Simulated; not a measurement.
The gradient vanishes at this geometry of HfOCl2 (point group C2v).

```xyz
4

Hf    -0.0395     0.0000     0.0575
O     -1.0253     0.0000     1.4949
Cl    -1.2408     0.0000    -1.9923
Cl     2.3055     0.0000     0.4397
```
Charge 0, spin multiplicity 1.

**Question.** A frequency calculation with PBE0-D3(BJ)/def2-TZVP with def2 ECPs, restricted as run follows. What does it show?

**Answer.** First-order saddle, 49i cm⁻¹. Harmonic wavenumbers (cm⁻¹): 49i, 90, 192, 354, 383, 957. The lowest imaginary mode moves mainly O2. Stepping along it and relaxing lowers the energy by 0.65 kcal/mol: the bonds are kept, in a shape that is pyramidal, angles summing to 344° (that point against this one: sorted bond angles differing by up to 9°), and the point group is then Cs (minimum). The finite-difference Hessian keeps the D3 coordination weights fixed. Spin–orbit coupling is left out, which matters for heavy atoms.
